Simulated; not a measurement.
Reactions of C$_{3}$H$_{8}$Si, SMILES `CC[Si]C`.

Gas-phase electronic energies from the program, PBE0-D4/def2-TZVP geometries. CCSD(T)/CBS is the MP2 limit (def2-TZVPP, def2-QZVPP) plus CCSD(T) − MP2 in def2-TZVPP, frozen cores. This one scheme is used for every species, atoms too. No spin–orbit coupling; open shells (•) take unrestricted orbitals. Spin–orbit coupling would lower the free atoms: a little for C, Si. Bonds to Ge are less sure, by a few kJ/mol each and by 10 to 20 or more in all where they break to atoms, as the def2 sets lack core-valence functions. Scalar relativity is left out up to krypton. One conformer a species, not always the lowest.

Order these by ΔE at CCSD(T)/CBS, lowest first. (Best estimate.)
A. `CC[Si]C` + `[NH2][GeH3]` → `CC[NH][GeH3]` + `C[SiH]`
B. `CC[Si]C` + H₂S → `CC[Si]S` + CH₄
C. `CC[Si]C` → 3 C• + 8 H• + Si•
D. `CC[Si]C` + `CNC` → `C[Si]N(C)C` + `CC`

D (-140.4 kJ/mol), B (-125.2 kJ/mol), A (+63.5 kJ/mol), C (+4414.5 kJ/mol).

Largest T1 diagnostic: 0.014, for `C[Si]N(C)C`.

Wall-clock times of runs on species here: PBE0-D4/def2-TZVP vibrational analysis (10 runs), 1.7 s to 6.8 min each. They ran on 2 to 4 threads of AMD EPYC 7R13 or Arm Neoverse V2 (where recorded), plus one NVIDIA H100 GPU for one of the runs. Some shared hosts and GPUs; development build.
